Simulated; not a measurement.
Valence configurations of Lr (all share [Rn]). Calculated with a radial shooting solver on a logarithmic mesh with Libxc functionals: Dirac Kohn-Sham, PBE, spin-unpolarised, spherical densities, point nucleus; open shells fill j = l - 1/2 first. Order these by energy: 5f14 7s2 7p1; 5f12.5 7s2 7p2.5; 5f12 6d1 7s2 7p2; 5f14 7s1.5 7p1.5; 5f12 7s2 7p3; 5f14 7s1 7p2; 5f13 6d1 7s2 7p1; 5f14 6d1 7s1 7p1; 5f13 7s2 7p2; 5f13 6d2 7s1 7p1.

Answer. From the lowest, in eV above it: 5f14 7s2 7p1 0.000; 5f14 7s1.5 7p1.5 1.881; 5f14 6d1 7s1 7p1 3.302; 5f14 7s1 7p2 3.801; 5f13 6d1 7s2 7p1 11.069; 5f13 7s2 7p2 12.974; 5f13 6d2 7s1 7p1 13.812; 5f12.5 7s2 7p2.5 22.786; 5f12 6d1 7s2 7p2 28.711; 5f12 7s2 7p3 34.544. NIST lists [Rn] 5f14 7s2 7p1 as the ground configuration; this level of theory agrees among the configurations tried. The energies are those of spherical spin-averaged densities, not of single terms.

Cost: 10 timed runs behind this needed 0.26 to 0.29 s of wall time each (median 0.28 s), on one thread (processor not recorded).
